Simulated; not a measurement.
CH$_{7}$N$_{2}$OSc, SMILES `C[O][Sc]([NH2])[NH2]`, relaxed with RKS PBE0-D4/def2-TZVP in the Gaussian-basis code of the program from a GFN2-xTB geometry. The force threshold is 0.005 eV/Å; the program also tests the step.

The species carries charge 0 and has multiplicity 1.

Start:

```xyz
12

C     2.201    0.505   -0.983
O     0.956    0.216   -0.430
Sc   -0.677   -0.159    0.303
N    -0.988    0.335    2.229
N    -2.060   -1.040   -0.865
H     2.805   -0.410   -1.081
H     2.752    1.216   -0.349
H     2.088    0.952   -1.983
H    -1.810    0.202    2.817
H    -0.311    0.796    2.840
H    -3.016   -1.322   -0.649
H    -1.938   -1.290   -1.849
```

```tsv
step	energy (eV)	largest force (eV/Å)	largest move (Å)
1	-26872.0052	1.019	0.000
2	-26872.0355	0.485	0.052
3	-26872.0396	0.232	0.073
4	-26872.0442	0.045	0.066
5	-26872.0459	0.049	0.043
6	-26872.0471	0.012	0.031
7	-26872.0472	0.002	0.009
8	-26872.0472	0.005	0.006
```

End:

```xyz
12

C     2.256    0.519   -1.008
O     1.019    0.227   -0.460
Sc   -0.651   -0.152    0.290
N    -1.037    0.307    2.194
N    -2.078   -1.022   -0.802
H     2.867   -0.386   -1.110
H     2.812    1.228   -0.382
H     2.153    0.964   -2.006
H    -1.909    0.141    2.682
H    -0.409    0.745    2.856
H    -3.008   -1.263   -0.483
H    -2.016   -1.307   -1.771
```

Hardware: 4 threads of an AMD EPYC 7R43 on a shared host. Wall time 34 s, peak host memory 0.62 GiB.
